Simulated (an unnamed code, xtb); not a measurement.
Breaking the Al1–H2 bond in AlClH2 (SMILES [AlH2][Cl]) (multiplicity 1 held, fragments rigid). Energies count from the point at 1.569 Å.
Geometry at that point (charge 0, multiplicity 1):
```
atom    x (Å)    y (Å)    z (Å)
----  -------  -------  -------
Al    -0.0049  -0.3511  -1.0144
H     -1.3925  -0.4549  -1.7398
H      1.3762  -0.7220  -1.6606
Cl     0.0047   0.3377   0.9757
```

```json
[
 {"level": "GFN2-xTB", "energy at R = 5.022 Å (kJ/mol)": "448.1", "cost": "-"},
 {"level": "R-HF/cc-pV(D+d)Z", "energy at R = 5.022 Å (kJ/mol)": "677.0", "cost": "-"},
 {"level": "U-HF/cc-pV(D+d)Z", "energy at R = 5.022 Å (kJ/mol)": "283.4", "cost": "-"},
 {"level": "R-MP2/cc-pV(D+d)Z", "energy at R = 5.022 Å (kJ/mol)": "479.6", "cost": "-"},
 {"level": "U-MP2/cc-pV(D+d)Z", "energy at R = 5.022 Å (kJ/mol)": "338.4", "cost": "-"},
 {"level": "R-SCS-MP2/cc-pV(D+d)Z", "energy at R = 5.022 Å (kJ/mol)": "445.8", "cost": "-"},
 {"level": "U-SCS-MP2/cc-pV(D+d)Z", "energy at R = 5.022 Å (kJ/mol)": "349.7", "cost": "-"},
 {"level": "R-CCSD/cc-pV(D+d)Z", "energy at R = 5.022 Å (kJ/mol)": "381.0", "cost": "-"},
 {"level": "U-CCSD/cc-pV(D+d)Z", "energy at R = 5.022 Å (kJ/mol)": "351.9", "cost": "-"},
 {"level": "R-CCSD(T)/cc-pV(D+d)Z", "energy at R = 5.022 Å (kJ/mol)": "324.6", "cost": "-"},
 {"level": "U-CCSD(T)/cc-pV(D+d)Z", "energy at R = 5.022 Å (kJ/mol)": "351.6", "cost": "-"},
 {"level": "R-CCSDT/cc-pV(D+d)Z", "energy at R = 5.022 Å (kJ/mol)": "352.9", "cost": "-"},
 {"level": "R-CCSDT(Q)/cc-pV(D+d)Z", "energy at R = 5.022 Å (kJ/mol)": "350.4", "cost": "-"},
 {"level": "CASSCF(2,2)/cc-pV(D+d)Z", "energy at R = 5.022 Å (kJ/mol)": "321.9", "cost": "-"},
 {"level": "SC-NEVPT2 on CASSCF(2,2)/cc-pV(D+d)Z", "energy at R = 5.022 Å (kJ/mol)": "337.5", "cost": "×1"},
 {"level": "FIC-NEVPT4(SD) on CASSCF(2,2)/cc-pV(D+d)Z", "energy at R = 5.022 Å (kJ/mol)": "350.3", "cost": "×1"},
 {"level": "FIC-MRCISD on CASSCF(2,2)/cc-pV(D+d)Z", "energy at R = 5.022 Å (kJ/mol)": "349.8", "cost": "-"},
 {"level": "FIC-MRCISD+Q on CASSCF(2,2)/cc-pV(D+d)Z", "energy at R = 5.022 Å (kJ/mol)": "352.5", "cost": "×1"}
]
```

The rows run from 283.4 (U-HF/cc-pV(D+d)Z) to 677.0 kJ/mol (R-HF/cc-pV(D+d)Z). In cc-pV(D+d)Z the value moves R-HF 677.0, R-MP2 479.6, R-CCSD 381.0, R-CCSD(T) 324.6, a shift of -352.4 from R-HF to R-CCSD(T). At this long bond R-CCSD ends too high and R-CCSD(T) too low, against 350.4 from R-CCSDT(Q) and 352.5 from FIC-MRCISD+Q: both values are failures of these methods on a closed-shell reference, not the bond's true energy.

Restricted levels (R-, RO-) in cc, def2 and unpolarised 6-31G sets keep to the state of the molecule at rest. U- levels take the lowest unrestricted solution at each point, which mixes spins at long bonds. Active spaces are followed from a long bond inwards. Levels need not reach the same state.

Cores are frozen in the correlated methods.

Doubts at one or more of the structures used: a restricted determinant that unrestricted orbitals would lower (R-HF/cc-pV(D+d)Z, R-MP2/cc-pV(D+d)Z, R-SCS-MP2/cc-pV(D+d)Z, R-CCSD/cc-pV(D+d)Z, R-CCSD(T)/cc-pV(D+d)Z, R-CCSDT/cc-pV(D+d)Z, R-CCSDT(Q)/cc-pV(D+d)Z); a spin-contaminated determinant (U-HF/cc-pV(D+d)Z, U-MP2/cc-pV(D+d)Z, U-SCS-MP2/cc-pV(D+d)Z, U-CCSD/cc-pV(D+d)Z, U-CCSD(T)/cc-pV(D+d)Z); other coupled-cluster roots lie near (R-CCSD/cc-pV(D+d)Z, R-CCSD(T)/cc-pV(D+d)Z, R-CCSDT/cc-pV(D+d)Z, R-CCSDT(Q)/cc-pV(D+d)Z); T1 above 0.05 (R-CCSD/cc-pV(D+d)Z, R-CCSD(T)/cc-pV(D+d)Z, R-CCSDT/cc-pV(D+d)Z, R-CCSDT(Q)/cc-pV(D+d)Z).

Codes used: unnamed code (Gaussian orbitals); xtb for the GFN methods. Values without a source in brackets are computed. The GFN methods have no spin term and hold the electronic entropy of 300 K.

Costs are rough ratios of core time to FIC-NEVPT4(SD) on CASSCF(2,2)/cc-pV(D+d)Z (about 2.0 s over the structures, on one shared machine); a dash marks a level with no comparable run of its own.

The unnamed code is a first-principles code.
